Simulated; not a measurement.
A search over several starts for the lowest SCF solution of [Mn(NCS)6]2- (MnC₆S₆N₆²⁻) at the given spin, in a small basis.

```yaml
crystal:
  periodic: [false, false, false]
  atoms:
    - {symbol: Mn, position_ang: [-0.000544, 0.000395, -0.002584]}
    - {symbol: N, position_ang: [-0.007226, -0.002405, 1.905291]}
    - {symbol: C, position_ang: [-0.016295, -0.006158, 3.097830]}
    - {symbol: S, position_ang: [-0.027745, -0.010953, 4.720566]}
    - {symbol: N, position_ang: [0.006219, 0.003264, -1.910892]}
    - {symbol: C, position_ang: [0.016593, 0.007001, -3.103420]}
    - {symbol: S, position_ang: [0.029548, 0.011781, -4.726175]}
    - {symbol: N, position_ang: [1.907509, -0.001030, 0.002430]}
    - {symbol: C, position_ang: [3.100086, -0.002736, 0.001148]}
    - {symbol: S, position_ang: [4.722875, -0.005248, 0.000119]}
    - {symbol: N, position_ang: [-1.908688, 0.001576, -0.007695]}
    - {symbol: C, position_ang: [-3.101259, 0.001105, -0.002709]}
    - {symbol: S, position_ang: [-4.724048, 0.000870, 0.002631]}
    - {symbol: N, position_ang: [0.000899, 1.908516, 0.000305]}
    - {symbol: C, position_ang: [0.002070, 3.101088, 0.003978]}
    - {symbol: S, position_ang: [0.003657, 4.723883, 0.008592]}
    - {symbol: N, position_ang: [-0.001716, -1.907688, -0.003912]}
    - {symbol: C, position_ang: [-0.001138, -3.100247, 0.003230]}
    - {symbol: S, position_ang: [-0.000778, -4.723022, 0.011257]}
basis:
  gaussian: {orbitals: def2-SVP, initial_orbitals: start.molden}
total_charge: -2
magnetization: {spin_polarized: true, initial_magnetization: 3}
hamiltonian: {xc: pbe0, dispersion: d4}
output: {orbitals: {seedname: orbitals}}
```

The file start.molden holds the orbitals of an earlier run on this structure, at another level or in another basis.

```sh
$ dft run in.yaml --threads 2 --pin off --events-out ev --progress --plain --max-ram 32768MiB --backend cuda --devices 0, --max-vram 18GiB
```

Shortened log:

```
Functional definition: PBE0
3029 factors; integrals over basis functions are off by at most 1.2e-3 eV
mean field evaluation 1: about -111416.3853 eV, gradient 1.0e1 eV
mean field evaluation 2: about -111417.0263 eV, gradient 8.3e-1 eV
mean field evaluation 4: about -111417.6514 eV, gradient 1.1e-1 eV
mean field evaluation 8: about -111417.6515 eV, gradient 1.5e-5 eV
mean field evaluation 16: about -111416.8255 eV, gradient 7.5e0 eV
mean field evaluation 32: about -111417.6515 eV, gradient 1.1e-3 eV
mean field -111417.65149789 eV, -4094.5231709510 hartree, gradient 1.7e-5 eV, S^2 3.794154; 1 other end points of the search recorded, 0 dependent functions left out
reference -111417.65154250 eV, -4094.5231725900 hartree; 102, 99 occupied and 205, 208 virtual orbitals, 3029 factors
Total energy: -111418.61573851 eV, -4094.5586061402 hartree
```

Run time 12 s (2 threads of AMD EPYC 7R13 on a shared host and a share (18 GiB) of an NVIDIA H100 80GB HBM3), peak host memory 1 GiB.

A multiply charged anion in the gas phase is held together partly by the finite basis.
